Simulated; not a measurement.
All-electron atom: Ni2+ in [Ne] 3s2 3p5 3d8 4d1 (not the ground configuration).

All-electron calculation, non-relativistic Kohn-Sham, XLYP, spin-polarised, spherical densities, point nucleus; open shells are filled with parallel spins first. Program: a radial shooting solver on a logarithmic mesh with Libxc functionals.

Energy parts (Ry):
| part | energy |
|---|---|
| total | -3009.00483 |
| kinetic | 3007.03966 |
| electron-nucleus | -7121.53185 |
| Hartree | 1230.09269 |
| exchange-correlation | -124.60532 |

Orbitals (lengths in bohr, moments of r in powers of bohr; r(90%) holds 90 % of the orbital's charge):
orbital	occ.	eigenvalue (Ry)	r(90%)	<r^2>	<r>
1s up	1	-600.0090	0.0976	0.004028	0.05482
1s down	1	-599.9690	0.0976	0.004028	0.05482
2s up	1	-73.32980	0.384	0.07270	0.2483
2s down	1	-73.20575	0.384	0.07255	0.2481
2p up	3	-64.37644	0.354	0.05750	0.2165
2p down	3	-64.26130	0.353	0.05737	0.2163
3s up	1	-10.44251	1.11	0.6353	0.7425
3s down	1	-10.13942	1.12	0.6422	0.7461
3p up	3	-7.68659	1.18	0.6958	0.7694
3p down	2	-7.39197	1.19	0.7077	0.7753
3d up	5	-3.06808	1.49	0.9870	0.8825
3d down	3	-2.80920	1.55	1.059	0.9100
4s up	0	-1.98391	3.24	5.517	2.205
4s down	0	-1.93167	3.24	5.563	2.219
4p up	0	-1.44681	3.84	7.620	2.586
4p down	0	-1.39831	3.77	7.483	2.569
4d up	1	-0.76856	5.65	16.52	3.807
4f up	0	-0.39411	8.73	39.70	5.943

The highest occupied level is 4d up at -10.457 eV. The configuration is held as typed, so some empty levels lie below it. The electron density at the nucleus is 1.496e+04 e/bohr^3. Virial ratio -V/T = 2.00065. Summed over all electrons, <r^2> = 29.92 bohr^2, which gives a Langevin (diamagnetic) susceptibility term of -23.7 x 10^-6 cm^3/mol.

Cost: the run behind this needed 0.19 s of wall time on one thread (processor not recorded).
